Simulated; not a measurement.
Reactions of `B[NH][Al]([F])[SH]`.

Isolated molecules relaxed with PBE0-D4/def2-TZVP; ΔE leaves out vibrations. CCSD(T)/CBS is the MP2 limit (def2-TZVPP, def2-QZVPP) plus CCSD(T) − MP2 in def2-TZVPP, frozen cores. This one scheme is used for every species. Functionals use def2-TZVPP. B3LYP here is the variant with VWN-RPA as its local correlation; programs differ in this. Elements past krypton have def2 core potentials. For Br, Se, Te outer-core shells are correlated without core-valence functions, which leaves a few kJ/mol of doubt a bond. Scalar relativity is left out up to krypton. Each species was taken in one conformer, which may not be the lowest. Close contacts that the SMILES don't draw, and that count in the energies: H···Al 2.02 Å in `B[NH][Al]([F])[SH]`.

```
                                                                       reaction  ωB97X-V (kJ/mol)  B3LYP-D4 (kJ/mol)  CCSD/CBS(def2) (kJ/mol)
                 `B[NH][Al]([F])[SH]` + `CSCF` → `BCSCF` + `[NH2][Al]([F])[SH]`               117                117                      116
               `B[NH][Al]([F])[SH]` + `N=C=O` → `BN=C=O` + `[NH2][Al]([F])[SH]`                10                  2                        9
           `B[NH][Al]([F])[SH]` + `N=C(N)F` → `BNC(=N)F` + `[NH2][Al]([F])[SH]`                -1                 -5                       -4
           `B[NH][Al]([F])[SH]` + `ClC[TeH]` → `[F][Al]([SH])[Cl]` + `BNC[TeH]`              -100               -106                     -100
`B[NH][Al]([F])[SH]` + `Cl[SiH2][SeH]` → `B[Se][SiH2]Cl` + `[NH2][Al]([F])[SH]`                34                 30                       30
                        `B[NH][Al]([F])[SH]` + HCl → `[F][Al]([SH])[Cl]` + `BN`               -92                -96                      -91
     `B[NH][Al]([F])[SH]` + `CC[SiH2]S` → `BC(C)[SiH2]S` + `[NH2][Al]([F])[SH]`               108                107                      108
                        `B[NH][Al]([F])[SH]` + HBr → `[F][Al]([SH])[Br]` + `BN`               -91                -94                      -92
```

(1) Give the CCSD(T)/CBS values in the same order. (An estimate is asked.)

Largest T1 diagnostic: 0.018, for `N=C=O`.

Results:

(1) Computed: 120, 14, -1, -98, 30, -88, 109, -89 kJ/mol.

Wall-clock times of runs on species here (2 to 14 atoms): PBE0-D4/def2-TZVPP single point (19 runs), 0.2 to 30 s each; wB97X-V/def2-TZVPP single point (19 runs), 0.6 to 25 s each; PBE0-D4/def2-TZVP relaxation (19 runs), 0.65 s to 6.1 min each; PBE0-D4/def2-TZVP vibrational analysis (15 runs), 1.5 s to 2.7 min each. They ran on 2 to 4 threads of various AMD EPYC, Arm Neoverse and Intel Xeon processors (where recorded). Some hosts were shared, so the times are rough. The program was a development build.
